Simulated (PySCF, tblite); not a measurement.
Isomers of C3H10F2N2Si, one GFN2-xTB conformer each. Single-point energies are computed at PBE0/pcSseg-1 (PySCF, gas phase, no added dispersion term), electronic only.

Problem. Rank them by PBE0/pcSseg-1 energy, lowest first (kcal/mol).
A. `[NH2:1][SiH:2]([NH2:3])[C@H:4]([F:5])[CH2:6][CH2:7][F:8]` with H–N1–Si2–N3 -165° and 56°, N1–Si2–N3–H 50° and -88°, N1–Si2–C4–F5 47°, Si2–C4–C6–C7 58°, C4–C6–C7–F8 -80°
B. `[CH3:1][NH:2][Si:3]([F:4])([F:5])[N:6]([CH3:7])[CH3:8]` with C1–N2–Si3–F4 -79°, N2–Si3–N6–C7 -43°
C. `[CH3:1][NH:2][Si@H:3]([NH2:4])[CH2:5][CH:6]([F:7])[F:8]` with C1–N2–Si3–N4 -75°, N2–Si3–N4–H -177° and 44°, N2–Si3–C5–C6 48°, Si3–C5–C6–F7 -71°
D. `[NH2:1][CH2:2][C@H:3]([SiH2:4][NH2:5])[CH:6]([F:7])[F:8]` with H–N1–C2–C3 56° and -63°, N1–C2–C3–Si4 55°, C2–C3–Si4–N5 157°, C3–Si4–N5–H -176° and 45°, C2–C3–C6–F7 74°
E. `[CH3:1][C@@H:2]([F:3])[Si:4]([NH2:5])([NH2:6])[CH2:7][F:8]` with C1–C2–Si4–N5 58°, C2–Si4–N5–H 158° and -64°, C2–Si4–N6–H -37° and -175°, C2–Si4–C7–F8 177°
F. `[NH2:1][SiH2:2][NH:3][CH2:4][CH2:5][CH:6]([F:7])[F:8]` with H–N1–Si2–N3 -49° and 177°, N1–Si2–N3–C4 -179°, Si2–N3–C4–C5 81°, N3–C4–C5–C6 -178°, C4–C5–C6–F7 -59°
G. `[CH3:1][N:2]([CH3:3])[Si@@H:4]([NH2:5])[CH:6]([F:7])[F:8]` with C1–N2–Si4–N5 81°, N2–Si4–N5–H 151° and -61°, N2–Si4–C6–F7 169°

Solution. B (0.0), C (74.1), E (76.5), A (78.0), F (81.8), G (91.7), D (95.5).

As drawn, the lowest has an Si–F bond, which the highest lacks; the highest has two fluorines on one carbon and an Si–C bond, which the lowest lacks. Neighbours under 2.5 kcal/mol apart (CN[Si@H](N)CC(F)F and C[C@@H](F)[Si](N)(N)CF; C[C@@H](F)[Si](N)(N)CF and N[SiH](N)[C@H](F)CCF) can change places with a better method, another conformer or zero-point energy. GFN2-xTB itself gives, in the same order: 0.0, 76.8, 90.8, 82.7, 71.6, 80.2, 92.5. Both levels put the same isomer lowest; measured from each level's own lowest isomer, the values differ by up to 14.3 kcal/mol (C[C@@H](F)[Si](N)(N)CF: 90.8 against 76.5).

Problem. Which frontier levels, dipoles and rotational constants go with these structures?

Solution. 
```tsv
SMILES	HOMO (eV, PBE0/pcSseg-1)	LUMO (eV)	dipole (D)	A, B, C (MHz)
CN[Si](F)(F)N(C)C	-6.80	1.08	2.84	2369, 1275, 1053
CN[Si@H](N)CC(F)F	-6.75	0.89	3.16	2657, 969.2, 803.0
C[C@@H](F)[Si](N)(N)CF	-7.19	0.81	1.53	2396, 1070, 958.1
N[SiH](N)[C@H](F)CCF	-7.03	1.04	1.17	2211, 1260, 981.1
N[SiH2]NCCC(F)F	-6.81	0.76	2.32	4889, 592.9, 563.1
CN(C)[Si@@H](N)C(F)F	-6.58	0.82	2.63	2614, 1085, 940.4
NC[C@H]([SiH2]N)C(F)F	-6.94	0.59	1.15	1858, 1473, 1018
```

Problem. What happens when harmonic zero-point energies from GFN2-xTB frequencies are added?

Solution. 
| SMILES | ZPE (kcal/mol) | electronic (kcal/mol) | with ZPE (kcal/mol) |
| --- | --- | --- | --- |
| CN[Si](F)(F)N(C)C | 88.1 | 0.0 | 0.0 |
| CN[Si@H](N)CC(F)F | 85.7 | 74.1 | 71.7 |
| C[C@@H](F)[Si](N)(N)CF | 86.3 | 76.5 | 74.7 |
| N[SiH](N)[C@H](F)CCF | 85.7 | 78.0 | 75.6 |
| N[SiH2]NCCC(F)F | 85.1 | 81.8 | 78.7 |
| CN(C)[Si@@H](N)C(F)F | 85.5 | 91.7 | 89.0 |
| NC[C@H]([SiH2]N)C(F)F | 85.3 | 95.5 | 92.7 |

The zero-point energies span 3.0 kcal/mol. The order is unchanged.

Wall times with 18 atoms in the input: PBE0/pcSseg-1 NMR shielding in PySCF (7 runs), 48 to 71 s each. They ran on one thread of Arm Neoverse N1. Each time covers all that its run computed. The hosts were shared with other jobs, which can slow a run.
